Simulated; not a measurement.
Species: Am81+. Configuration: [Ne] 3s2 3p2. Method: Dirac Kohn-Sham, BLYP, spin-unpolarised, spherical densities, finite nucleus; open shells fill j = l - 1/2 first; Fermi nuclear charge, rms radius 5.9048 fm; computed with a radial shooting solver on a logarithmic mesh with Libxc functionals.

Normalised radial functions P(r) = r R(r) (large component), r in bohr:

```
   r/bohr * 2p1/2 (the largest magnitude, 4.41, reaches the edge; | marks zero)
 0.001247 |   *
 0.001717 |    *
 0.002365 |     *
 0.003256 |        *
 0.004521 |           *
 0.006225 |                *
 0.008573 |                       *
  0.01181 |                               *
  0.01626 |                                        *
  0.02239 |                                                 *
  0.03083 |                                                      *
   0.0428 |                                                   *
  0.05895 |                                        *
  0.08118 |                       *
   0.1118 |        *
    0.154 | *
    0.212 *
    0.292 *
   0.4053 *
```

2p1/2: eigenvalue -30568 eV, 0 radial nodes, <r> = 0.0428 bohr, 90 % of the charge inside 0.0727 bohr.

Cost: the run behind this took 0.07 s (wall time) on one thread (processor not recorded).
